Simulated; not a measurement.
This geometry of CH4ClFGe (8 atoms, charge 0, multiplicity 1) is a first-order saddle point.

These are results of RKS PBE0/def2-SVP, not measurements.

```xyz
8
Properties=species:S:1:pos:R:3
Ge 0.253 0.008 -0.448
F 0.988 -0.226 1.418
H 1.658 0.132 0.375
Cl -1.155 1.655 -0.285
C -0.890 -1.550 -0.677
H -1.561 -1.613 0.194
H -1.498 -1.437 -1.586
H -0.281 -2.462 -0.747
```

Question: Which two structures does it join? (They come from a converged band through this point; their orientation in space is the band's.)

Answer: Bonds broken: Ge1–F2, Ge1–H3. Bonds formed: F2–H3. CH4ClFGe becomes CH3ClGe + FH.

Image 0:

```xyz
8
Properties=species:S:1:pos:R:3
Ge 0.221 -0.051 0.009
F 0.557 -0.269 1.701
H 1.569 0.218 -0.667
Cl -0.972 1.736 -0.133
C -0.814 -1.564 -0.584
H -1.721 -1.640 0.032
H -1.103 -1.436 -1.637
H -0.224 -2.487 -0.478
```

Image 10:

```xyz
8
Properties=species:S:1:pos:R:3
Ge 0.625 -0.290 -1.085
F 1.058 -0.138 1.197
H 0.479 0.617 1.160
Cl -0.590 1.534 -0.361
C -0.803 -1.614 -0.700
H -1.364 -1.384 0.218
H -1.510 -1.589 -1.548
H -0.382 -2.631 -0.637
```

Question: How far does it lie above each of them?

Answer: 2.57 eV above the first and 1.16 eV above the second. This is the barrier of this one path; another mechanism may lie lower. The orbitals stay closed-shell, which can raise the energy where a bond breaks towards radicals; this wasn't checked here.

Run time: 5.7 min on 2 threads of Arm Neoverse V2 (shared host), peak memory 0.22 GiB.
